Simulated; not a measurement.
The neon ion Ne9+, configuration 2s1 (not the ground configuration).

Calculated with a radial shooting solver on a logarithmic mesh with Libxc functionals: non-relativistic Kohn-Sham, PW91, spin-polarised, spherical densities, point nucleus; open shells are filled with parallel spins first.

Energy parts (Ry):
| part | energy |
|---|---|
| total | -25.13691 |
| kinetic | 25.12103 |
| electron-nucleus | -50.12092 |
| Hartree | 1.51257 |
| exchange-correlation | -1.64958 |

Orbitals (lengths in bohr, moments of r in powers of bohr; <r^-3> diverges for s and p1/2):
2s up: occ. 1; eigenvalue (Ry) -24.08874; <r> 0.5966; <1/r> 2.506

The highest occupied level is 2s up at -327.74 eV. The spin density at the nucleus is 40.18 e/bohr^3 (2s 40.18), a Fermi contact field of 2.11e+03 T. Summed over all electrons, <r^2> = 0.4151 bohr^2, which gives a Langevin (diamagnetic) susceptibility term of -0.329 x 10^-6 cm^3/mol. The density falls to 0.001 e/bohr^3 at r = 1.42 bohr.

Run time: the run behind this took 0.04 s of wall time on one thread (processor not recorded).
